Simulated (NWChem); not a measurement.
System: C2H10BP; SMILES of its parts CBC.P

Excerpt of the output:

```
             Northwest Computational Chemistry Package (NWChem) 7.3.0
             --------------------------------------------------------

                             Geometry "geometry" -> ""
                             -------------------------

 Output coordinates in angstroms (scale by  1.889725989 to convert to a.u.)

  No.       Tag          Charge          X              Y              Z
 ---- ---------------- ---------- -------------- -------------- --------------
    1 B                    5.0000     0.42315700    -0.56352000     0.00000000
    2 H                    1.0000     1.64852900    -0.41168200     0.00000000
    3 C                    6.0000    -0.15082300    -1.19470700     1.37505700
    4 H                    1.0000     0.17690300    -2.24771700     1.42663100
    5 H                    1.0000     0.21925400    -0.71195100     2.29546500
    6 H                    1.0000    -1.25383500    -1.21211600     1.42551700
    7 C                    6.0000    -0.15082300    -1.19470700    -1.37505700
    8 H                    1.0000     0.17690300    -2.24771700    -1.42663100
    9 H                    1.0000    -1.25383500    -1.21211600    -1.42551700
   10 H                    1.0000     0.21925400    -0.71195100    -2.29546500
   11 P                   15.0000    -0.04754600     1.36721300     0.00000000
   12 H                    1.0000     0.43038100     2.14500800    -1.08399700
   13 H                    1.0000    -1.40615100     1.78435500     0.00000000
   14 H                    1.0000     0.43038100     2.14500800     1.08399700

 Effective nuclear repulsion energy (a.u.)     164.1039206114

                              NWChem Property Module
                              ----------------------

  itol2e modified to match energy
  convergence criterion.

                                 NWChem DFT Module
                                 -----------------

 Summary of "ao basis" -> "ao basis" (spherical)
 ------------------------------------------------------------------------------
       Tag                 Description            Shells   Functions and Types
 ---------------- ------------------------------  ------  ---------------------
 B                          pcsseg-1                 7       17   3s3p1d
 H                          pcsseg-1                 3        5   2s1p
 C                          pcsseg-1                 7       17   3s3p1d
 P                          pcsseg-1                10       24   4s5p1d

[...]

          -----------------------------------------
          Chemical Shielding Tensors (GIAO, in ppm)
          -----------------------------------------

                                NWChem CPHF Module
                                ------------------

  scftype          =     RHF
  nclosed          =       21
  nopen            =        0
  variables        =     2184
  # of vectors     =        3
  tolerance        = 0.10D-03
  level shift      = 0.00D+00
  max iterations   =       50
  max subspace     =       30

 SCF residual:    2.5525129939587399E-004

Iterative solution of linear equations
  No. of variables     2184
  No. of equations        3
  Maximum subspace       30
        Iterations       50
       Convergence  1.0D-04

   iter   nsub   residual    time
   ----  ------  --------  ---------
     1      3    9.94D-05     135.1

      Atom:    1  B
        Diamagnetic
    176.5757     -2.1908     -0.0000
     -2.1908    195.3903     -0.0000
     -0.0000     -0.0000    193.6936

        Paramagnetic
    -68.6047     -4.3253      0.0000
     -4.3253    -72.2927     -0.0000
      0.0000     -0.0000    -58.7804

        Total Shielding Tensor
    107.9710     -6.5161      0.0000
     -6.5161    123.0976     -0.0000
      0.0000     -0.0000    134.9132

           isotropic =     121.9939
          anisotropy =      19.3788

          Principal Components and Axis System
                 1           2           3
              134.9132    125.5175    105.5511

      1         0.0000     -0.3481      0.9374
      2        -0.0000      0.9374      0.3481
      3         1.0000      0.0000     -0.0000

      Atom:    2  H
        Diamagnetic
     33.7437     -0.7707     -0.0000
     -0.7707     25.4218     -0.0000
     -0.0000     -0.0000     23.0809

        Paramagnetic
     -3.0513     -0.1379      0.0000
     -0.1379      2.3725     -0.0000
      0.0000     -0.0000      2.8858

        Total Shielding Tensor
     30.6924     -0.9086      0.0000
     -0.9086     27.7943     -0.0000
      0.0000     -0.0000     25.9667

           isotropic =      28.1511
          anisotropy =       4.2039

          Principal Components and Axis System
                 1           2           3
               30.9537     27.5330     25.9667

      1         0.9610      0.2764     -0.0000
      2        -0.2764      0.9610      0.0000
      3         0.0000     -0.0000      1.0000

      Atom:    3  C
        Diamagnetic
    245.9283      1.4656     -2.5678
      1.4656    248.3665     -4.4084
     -2.5678     -4.4084    256.2131

        Paramagnetic
    -72.7497      1.4828      4.6397
      1.4828    -74.9456      0.3782
      4.6397      0.3782    -70.9575

        Total Shielding Tensor
    173.1786      2.9483      2.0719
      2.9483    173.4209     -4.0302
      2.0719     -4.0302    185.2556

           isotropic =     177.2850
          anisotropy =      13.9660

          Principal Components and Axis System
                 1           2           3
              186.5957    176.0754    169.1840

      1         0.0879      0.7484     -0.6574
      2        -0.2734      0.6527      0.7066
      3         0.9579      0.1176      0.2619

      Atom:    4  H
        Diamagnetic
     24.0442     -3.4703      0.1605
     -3.4703     37.8003     -3.5874
      0.1605     -3.5874     26.9897

        Paramagnetic
      2.6911      1.1976      0.2340
      1.1976     -2.0604      0.6995
      0.2340      0.6995      1.5318

[...]
```

Level: LDA (Slater exchange, VWN5)/pcSseg-1, GIAO. Structure relaxed at the PBE0/def2-SVP level. Not confirmed as a minimum by frequencies. The output numbers the shielded atoms by their place in the input's list. The printed shielding anisotropy is the first printed principal value minus the mean of the other two.

Q: Which NWChem input produces such a log?

A: Several could match; the one computed here: the input that was run:
```
start job
memory heap 200 mb stack 900 mb global 1100 mb
geometry units angstroms noautosym nocenter noautoz
  B      0.423157    -0.563520     0.000000
  H      1.648529    -0.411682     0.000000
  C     -0.150823    -1.194707     1.375057
  H      0.176903    -2.247717     1.426631
  H      0.219254    -0.711951     2.295465
  H     -1.253835    -1.212116     1.425517
  C     -0.150823    -1.194707    -1.375057
  H      0.176903    -2.247717    -1.426631
  H     -1.253835    -1.212116    -1.425517
  H      0.219254    -0.711951    -2.295465
  P     -0.047546     1.367213     0.000000
  H      0.430381     2.145008    -1.083997
  H     -1.406151     1.784355     0.000000
  H      0.430381     2.145008     1.083997
end
basis spherical
  * library pcsseg-1
end
dft
  xc slater vwn_5
  iterations 150
end
property
  shielding 9 1 2 3 4 5 6 11 12 13
end
task dft property
```
